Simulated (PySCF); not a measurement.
Correlation energy of At⁶⁸⁺ (astatine, charge +68)

[Ne] 3s2 3p5, 2P determinant. Calculation: PySCF 2.14, in an even-tempered Gaussian basis (17 s from 21 bohr⁻², ratio 2.5; 13 p from 27 bohr⁻², ratio 2.5; 4 d from 110 bohr⁻², ratio 2.7; 4 f from 160 bohr⁻², ratio 2.7); scalar relativity by spin-free X2C-1e. Frozen: 1s2; 15 electrons correlated; the 20 highest virtual orbitals of each spin left out.

| level | correlation energy (mhartree) |
| --- | --- |
| CCSD | -683.68 |
| (T) | -0.47 |
| CCSD(T) | -684.15 |

Diagnostics: T1 = 0.00018, D1 = 0.0008, largest double amplitude 0.012.

Spin-orbit coupling, absent here, splits the open shell strongly.

Cost of the coupled-cluster step: roughly 90 core-seconds, for 15 correlated electrons.

At this charge the one-electron X2C treatment keeps the bare 1/r₁₂, with no two-electron picture change or Breit term. The effect here is smaller than on the frozen 1s shell; and a scalar Hamiltonian misses the large spin-orbit splitting of the p shells, which matters for ns² → np² pairs.
